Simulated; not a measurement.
Reactions of CH$_{5}$NOSeSi (`O[Si]1([SeH])CN1`).

Calculated with an electronic-structure code (gas phase, PBE0-D4/def2-TZVP geometries, no zero-point term in ΔE). CBS: MP2 limit from def2 TZ/QZ plus the TZ coupled-cluster correction, frozen cores. This one scheme is used for every species, atoms too. Open shells (•) are unrestricted, without spin–orbit coupling. Spin–orbit coupling would lower the free atoms: a little for C, O, Si; clearly for Se. def2 core potentials past Kr. Bonds to Ga, Se, Sn are less sure, by a few kJ/mol each and by 10 to 20 or more in all where they break to atoms, as the def2 sets lack core-valence functions. Scalar relativity is left out up to krypton. Each species was taken in one conformer, which may not be the lowest.

(1) Order these by ΔE at CCSD(T)/CBS, lowest first. (Estimate.)
A. `O[Si]1([SeH])CN1` + `CSC` → `CSC[SeH]` + `O[SiH]1CN1`
B. `O[Si]1([SeH])CN1` + `[F][Ga]([F])[Cl]` → `O[Si]1(Cl)CN1` + `[F][Ga]([F])[SeH]`
C. `O[Si]1([SeH])CN1` → C• + 5 H• + N• + O• + Se• + Si•
D. `O[Si]1([SeH])CN1` + `C[O][SnH]([Cl])[Cl]` → `C[O][Sn]([Cl])([Cl])[SeH]` + `O[SiH]1CN1`
E. `O[Si]1([SeH])CN1` + `BCC[SiH3]` → `[SiH3]CC[SeH]` + `B[Si]1(O)CN1`
F. `O[Si]1([SeH])CN1` → `N=C(O)[SiH2][SeH]`

Largest T1 diagnostic: 0.014, for `B[Si]1(O)CN1`.

## Answers

(1) B (-37.8 kJ/mol), D (-22.2 kJ/mol), A (+101.5 kJ/mol), F (+115.2 kJ/mol), E (+127.4 kJ/mol), C (+3578.6 kJ/mol).

Wall-clock times of runs on species here (4 to 13 atoms): PBE0-D4/def2-TZVP relaxation (13 runs), 11 to 91 s each on 2 to 4 threads, plus one NVIDIA H100 GPU for one of the runs; PBE0-D4/def2-TZVP vibrational analysis (6 runs), 40 s to 3.1 min each on 2 to 4 threads. They ran on various AMD EPYC and Arm Neoverse processors (where recorded). Some hosts and some GPUs were shared with other jobs. The program was a development build.
